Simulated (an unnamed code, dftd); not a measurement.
Species: C2H6O2, charge 0, singlet. C2H6O2 (SMILES OCCO).
B3LYP-D3(BJ)/def2-TZVP minimum from the unnamed code:
```xyz
10

O      1.3802    -0.5074    -0.0051
C      0.6175     0.6806    -0.2313
C     -0.8125     0.2435    -0.4600
O     -1.3443    -0.4232     0.6721
H      2.2377    -0.2714     0.3603
H      0.6634     1.3415     0.6409
H      0.9881     1.2237    -1.1092
H     -1.4409     1.1169    -0.6409
H     -0.8541    -0.3988    -1.3492
H     -0.7106    -1.1116     0.9094
```

Quantity: enthalpy of formation at 298 K (by atomisation, with harmonic B3LYP-D3(BJ) thermal terms and the atoms' measured values of the G2/97 table; no spin-orbit terms), in kcal/mol. Open shells are spin-unrestricted; no spin-orbit coupling. Cores are frozen in correlated methods. Rows without X2C or -DK are non-relativistic. CBS(X,Y): correlation extrapolated as X^-3, Hartree-Fock from the larger set. A bracket is a step between two methods taken in the basis named. The functionals are non-relativistic, so their misses hold any scalar relativity. Double hybrids freeze cores in their MP2 part. 'core' is core correlation in cc-pwCVTZ, 'X2C' scalar relativity in cc-pVTZ-DK, both at CCSD(T). Where a partner has so few electrons that a lower coupled-cluster level is exact, that level stands in.

Measured: -93.1 kcal/mol, -389.4 kJ/mol (Active Thermochemical Tables 1.112 (ions: stationary electron), as tabulated in the package chemicals); atomic spin-orbit terms, which the calculations lack, would raise the computed values.

```
level                                                                            program  enthalpy of formation at 298 K (kcal/mol)  error against that value
------------------------------------------------------------------------  --------------  -----------------------------------------  ------------------------
B3LYP/def2-TZVPD                                                                 unnamed                                      -83.9                       9.2
PBE0/def2-TZVPD                                                                  unnamed                                      -88.1                       5.0
r2SCANh-D4/def2-TZVPD                                                    unnamed + dftd4                                      -83.7                       9.4
CAM-B3LYP-D4/def2-TZVPD                                                  unnamed + dftd4                                      -94.8                      -1.7
CAM-B3LYP/def2-TZVPD                                                             unnamed                                      -92.3                       0.8
B2GP-PLYP/def2-TZVPD                                                             unnamed                                      -75.7                      17.4
MP2/cc-pVQZ                                                                      unnamed                                      -99.9                      -6.8
CCSDT(Q)/cc-pVDZ                                                                 unnamed                                      -20.0                      73.1
CCSD(T)/CBS(cc-pVTZ,cc-pVQZ) + [CCSDT(Q) - CCSD(T)]/cc-pVDZ + core + X2C         unnamed                                      -95.2                      -2.1
```
